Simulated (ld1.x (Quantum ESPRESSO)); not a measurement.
**Cutoff test, polonium (Po), TM**

ld1.x (Quantum ESPRESSO) 7.5 input, shortened:

```
&input
   title='Po', zed=84., rel=1, dft='PBE', iswitch=3,
   config='[Xe] 4f14 5d10 6s2 6p4'
 /
 &inputp
   pseudotype=2, tm=.true., lloc=1,
   nlcc=.true., new_core_ps=.true., rcore=0.85
 /
3
6S  1  0   2.00   0.00  1.65  1.65  0.0
5D  3  2  10.00   0.00  1.35  1.35  0.0
6P  2  1   4.00   0.00  2.20  2.20  0.0
 &test
   configts(1)='5d10 6s2 6p4'
 /
```

The pseudo-atom Hamiltonian at the reference potential is diagonalised in spherical Bessel functions j_l(qr) that vanish at 20 bohr, with q² up to the cutoff. All-electron valence levels (Ry): 6s -1.2430, 5d -2.4423, 6p -0.4132.

Question: How do the lowest levels (Ry) of each channel move with the cutoff, and are there ghosts?

Answer:

| cutoff (Ry) | s #1 | s #2 | d #1 | d #2 | p #1 | f #1 | Σ f·Δε (mRy) |
| --- | --- | --- | --- | --- | --- | --- | --- |
| 8 | -1.1877 | -0.0466 | -0.0612 | 0.0706 | -0.3970 | 0.1110 | 23987.0 |
| 15 | -1.2141 | -0.0490 | -0.5521 | 0.0598 | -0.4123 | 0.1110 | 18963.4 |
| 25 | -1.2325 | -0.0500 | -1.7675 | 0.0553 | -0.4128 | 0.1110 | 6771.0 |
| 40 | -1.2398 | -0.0505 | -2.3972 | 0.0544 | -0.4132 | 0.1110 | 457.9 |
| 50 | -1.2414 | -0.0506 | -2.4379 | 0.0543 | -0.4132 | 0.1110 | 47.6 |
| 70 | -1.2426 | -0.0507 | -2.4412 | 0.0543 | -0.4132 | 0.1110 | 11.6 |
| 100 | -1.2429 | -0.0507 | -2.4422 | 0.0543 | -0.4132 | 0.1110 | 1.5 |
| 140 | -1.2430 | -0.0507 | -2.4423 | 0.0543 | -0.4132 | 0.1110 | 0.2 |
| 400 | -1.2430 | -0.0507 | -2.4423 | 0.0543 | -0.4132 | 0.1110 | 0.0 |

Result: no extra level below or beside the all-electron valence levels (s, d, p, f tested); 10 mRy is reached at 80 Ry and 1 mRy at 110 Ry.

The run behind this needed 2 s of wall time on one thread (processor not recorded).
